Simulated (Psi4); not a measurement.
Input for Psi4:
```
memory 2 GB

molecule mol {
1 3
Cl   -0.000000   -0.000000   -0.463141
O     0.000000    0.000000    0.984174
}

set {
  basis 6-311++g**
  reference uks
}

energy('svwn')
print_variables()
```

Problem. What does this run give for the number of basis functions, nuclear repulsion energy, <S^2>, total energy?

Solution. 
```
Property                          Value
-------------------------  ------------
number of basis functions            52
nuclear repulsion energy     49.7253 Eh
<S^2>                             2.003
total energy               -533.4027 Eh
```

These values belong to the state on which the SCF converged, which isn't shown to be the lowest.
